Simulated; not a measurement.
A set of 12 reactions (redistribution), with CCSD(T)/CBS values in kJ/mol:

```csv
reaction,ΔE
`FB(F)OP` + `C[SiH2]Br` → `FB(F)Br` + `C[SiH2]OP`,57.1
`[OH][Ti]([OH])([F])[Cl]` + `[NH2][Mg][F]` → `[NH2][Ti]([OH])([OH])[F]` + `[F][Mg][Cl]`,-55.2
`C[SiH](Cl)[NH][AlH2]` + `BN=C` → `C=N[SiH](C)Cl` + `B[NH][AlH2]`,8.0
`NPB[SiH3]` + `[SiH3][SiH2][TeH]` → `NP[TeH]` + `[SiH3]B[SiH2][SiH3]`,67.2
`O=C[SiH2][SiH3]` + `OB(F)[SiH2]Br` → `OB(F)[SiH2][SiH3]` + `O=C[SiH2]Br`,-0.2
`C=N[SiH2][TeH]` + `BBCl` → `B[SiH2]N=C` + `ClB[TeH]`,21.1
`C[SiH2]S[SiH](Cl)Cl` + `C[Te]B(O)O` → `C[SiH2][Te]B(O)O` + `CS[SiH](Cl)Cl`,21.7
`OC[SiH](F)S` + `[OH][Ge][SH]` → `OC[SiH](O)S` + `[F][Ge][SH]`,15.5
`N[SiH](F)F` + `CS[SiH2][SiH2]N` → `CS[SiH](N)F` + `N[SiH2][SiH2]F`,32.7
`[CH3][Ga]([NH2])[SH]` + `C[SiH](F)CF` → `[CH3][Ga]([NH2])[CH2]F` + `C[SiH](F)S`,38.0
`C[O][Mg][Cl]` + `CC[SiH2][SiH3]` → `C[CH2][Mg][Cl]` + `CO[SiH2][SiH3]`,54.6
`[F][GeH2][GeH3]` + `[O]=[Mo](=[O])([OH])[F]` → `[OH][GeH2][GeH3]` + `[O]=[Mo](=[O])([F])[F]`,13.9
```

Program: an electronic-structure code. Geometries: PBE0-D4/def2-TZVP. ΔE: electronic, gas phase. CBS: MP2 limit from def2 TZ/QZ plus the TZ coupled-cluster correction, frozen cores. This one scheme is used for every species. DFT in def2-TZVPP. B3LYP here is the variant with VWN-RPA as its local correlation; programs differ in this. def2 core potentials past Kr. For Br, Ga, Ge, Mg, Mo, Te, Ti outer-core shells are correlated without core-valence functions, which leaves a few kJ/mol of doubt a bond. Scalar relativity is left out up to krypton. Each species was taken in one conformer, which may not be the lowest.

Task: Give the mean, mean absolute and largest difference (level minus CCSD(T)/CBS, kJ/mol) for: B3LYP-D4, ωB97M-V, B2PLYP, PBE, r2SCAN, PBE0, B3LYP, MP2/def2-TZVPP, SCS-MP2/def2-TZVPP, CCSD(T)/def2-TZVPP, MP2/def2-QZVPP, HF/CBS(def2), MP2/CBS(def2), CCSD/CBS(def2). (Best estimate.)

Result: The calculation gave: 
```json
{"level": "B3LYP-D4", "mean": "0.1", "mean absolute": "3.5", "largest": "-10.0"}
{"level": "ωB97M-V", "mean": "-0.3", "mean absolute": "2.1", "largest": "4.5"}
{"level": "B2PLYP", "mean": "-0.4", "mean absolute": "2.5", "largest": "7.0"}
{"level": "PBE", "mean": "-0.7", "mean absolute": "5.6", "largest": "16.2"}
{"level": "r2SCAN", "mean": "1.3", "mean absolute": "3.1", "largest": "12.5"}
{"level": "PBE0", "mean": "0.1", "mean absolute": "3.2", "largest": "8.7"}
{"level": "B3LYP", "mean": "-1.1", "mean absolute": "4.5", "largest": "-9.5"}
{"level": "MP2/def2-TZVPP", "mean": "0.7", "mean absolute": "3.0", "largest": "9.5"}
{"level": "SCS-MP2/def2-TZVPP", "mean": "-0.7", "mean absolute": "2.5", "largest": "6.4"}
{"level": "CCSD(T)/def2-TZVPP", "mean": "-0.4", "mean absolute": "1.9", "largest": "-5.8"}
{"level": "MP2/def2-QZVPP", "mean": "1.0", "mean absolute": "2.5", "largest": "7.1"}
{"level": "HF/CBS(def2)", "mean": "-2.0", "mean absolute": "8.6", "largest": "-14.1"}
{"level": "MP2/CBS(def2)", "mean": "1.2", "mean absolute": "2.5", "largest": "7.4"}
{"level": "CCSD/CBS(def2)", "mean": "-0.4", "mean absolute": "1.6", "largest": "-5.1"}
```

The largest T1 diagnostic in the set is 0.025, for `[O]=[Mo](=[O])([OH])[F]` (customary mark 0.02).

CCSD(T)/CBS is a level of theory with its own doubt, and the functionals carry their triple-zeta basis error, so these figures describe this set and don't rank the functionals.

Wall-clock times of runs on species here (3 to 14 atoms): PBE0-D4/def2-TZVPP single point (48 runs), 0.5 to 9.5 s each on 2 to 4 threads, plus one NVIDIA H100 GPU for 3 of the runs; B97M-V/def2-TZVPP single point (34 runs), 2.1 to 22 s each on 2 to 4 threads; wB97M-V/def2-TZVPP single point (48 runs), 1.9 to 32 s each on 2 to 4 threads, plus one NVIDIA H100 GPU for 3 of the runs; MP2/def2-QZVPP single point (45 runs), 3.5 to 35 s each on 2 to 4 threads, plus one NVIDIA H100 GPU for 5 of the runs; PBE0-D4/def2-TZVP relaxation (48 runs), 2.8 s to 1.9 min each on 2 to 4 threads, plus one NVIDIA H100 GPU for 4 of the runs; CCSD(T)/def2-TZVPP single point (48 runs), 1.5 s to 9.9 min each on 2 to 4 threads, plus one NVIDIA H100 GPU for 6 of the runs. They ran on various AMD EPYC, Arm Neoverse and Intel Xeon processors (where recorded). Some hosts and some GPUs were shared with other jobs. The program was a development build.
